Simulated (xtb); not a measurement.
C$_{3}$H$_{9}$Ga, singlet, trimethylgallium at a GFN2-xTB geometry of its triplet state, not relaxed for the singlet ground state, so the Ga-C bonds are stretched and the gap is far smaller than at the singlet's own geometry (such geometries of metal compounds can be far from the true shape).

Input for xtb:
```
$ xtb mol.xyz --gfn 0 --chrg 0 --uhf 0 --json

# file mol.xyz
13

Ga    -0.29203971     0.33248422     0.32507992
C     -0.81222176    -1.79125288    -0.37264226
H     -0.10149786    -2.12380947    -1.11828279
H     -1.78597217    -1.58621334    -0.80809556
H     -0.87885691    -2.46902136     0.46929178
C      0.08037324     1.48913743    -1.43629314
H      0.58076296     0.84265399    -2.16014170
H      0.72752364     2.34157557    -1.22331300
H     -0.84339354     1.86241547    -1.88118647
C      1.65518927    -0.78188169     0.80937839
H      2.22246012     0.04171239     1.23329735
H      2.09165519    -1.13347279    -0.11706188
H      1.50050503    -1.57886848     1.52535701
```

Q: What is the computed total energy (xtb 6.7.1 with GFN0-xTB)?

A: -339.8610 eV

Q: Estimate the partial charges in atom order that GFN0-xTB returns for this input.

A: Ga1 0.48, C2 -0.53, H3 0.14, H4 0.12, H5 0.13, C6 -0.53, H7 0.13, H8 0.11, H9 0.11, C10 -0.53, H11 0.12, H12 0.14, H13 0.13

Q: Estimate the HOMO-LUMO gap that GFN0-xTB returns for this input.

A: 1.81 eV
